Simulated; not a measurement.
All-electron atom: the argon ion Ar3+ in [Ne] 3s2 3p2 4p1 (not the ground configuration). Calculated with a radial shooting solver on a logarithmic mesh with Libxc functionals: scalar-relativistic Kohn-Sham, BLYP, spin-polarised, spherical densities, point nucleus; open shells are filled with parallel spins first.

Normalised radial functions P(r) = r R(r), r in bohr:

r	2p down	3s up
0.009067	0.0146	0.1239
0.01171	0.0236	0.1519
0.01525	0.0386	0.1844
0.01986	0.0625	0.2188
0.02565	0.0987	0.2509
0.0334	0.1558	0.2768
0.04315	0.2383	0.2868
0.05618	0.3606	0.2698
0.07316	0.5289	0.2117
0.0945	0.7387	0.1058
0.1231	0.9935	-0.0555
0.159	1.2495	-0.2447
0.207	1.4703	-0.4270
0.2695	1.5769	-0.5223
0.3482	1.5138	-0.4560
0.4533	1.2657	-0.1842
0.5856	0.9039	0.2352
0.7625	0.5182	0.6883
0.9929	0.2277	0.9730
1.283	0.0744	0.9585
1.67	0.0154	0.6847
2.157	0.0020	0.3559
2.809	0.0001	0.1234
3.658	0.0000	0.0265
4.725	0.0000	0.0033
6.153	0.0000	0.0002
7.948	0.0000	0.0000
10.35	0.0000	0.0000

2p down: eigenvalue -287.89 eV, 0 radial nodes, <r> = 0.375 bohr, 90 % of the charge inside 0.621 bohr. 3s up: eigenvalue -73.809 eV, 2 radial nodes at r = 0.113, 0.511 bohr, <r> = 1.26 bohr, 90 % of the charge inside 1.86 bohr.

Time and hardware: the calculation behind this needed 0.13 s of wall time on one thread (processor not recorded).
